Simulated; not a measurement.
Values are calculated unless marked as measured or tabulated.
Polarisability of the astatine ion At6+, [Xe] 4f14 5d10 6s1, at imaginary frequency. Code: a radial shooting solver on a logarithmic mesh with Libxc functionals. Model: scalar-relativistic Kohn-Sham, exchange-only LDA, spin-polarised, spherical densities, finite nucleus; open shells are filled with parallel spins first (spin-orbit coupling, left out, can overturn this in heavy ions); Fermi nuclear charge, rms radius 5.5391 fm. Response by self-consistent Sternheimer equations with the Hartree and adiabatic exchange-only LDA kernel, the relativistic mass of each level held fixed and spin-orbit coupling left out.

w (hartree),alpha1(iw) (bohr^3),alpha2(iw) (bohr^5)
0.00266,3.876,6.526
0.0143,3.875,6.525
0.0360,3.870,6.522
0.0697,3.855,6.512
0.118,3.816,6.487
0.186,3.733,6.432
0.280,3.575,6.317
0.413,3.312,6.096
0.605,2.933,5.691
0.892,2.467,5.016
1.35,1.955,4.034
2.12,1.405,2.853
3.59,0.8303,1.681
6.94,0.3497,0.7108
17.5,0.08991,0.1529

Static values: alpha1 = 3.876 bohr^3 (0.5744 angstrom^3; uncoupled 6.306), alpha2 = 6.526 bohr^5, alpha3 = 25.62 bohr^7. C6 = 16.31, C8 = 156.2, triple-dipole C9 = 41.18 atomic units. One-pole (London) frequency 4 C6 / (3 alpha1^2) = 1.447 hartree, against 2.983 for minus the highest occupied eigenvalue.

The calculation behind this took 4.2 s (wall time) on one thread (processor not recorded).
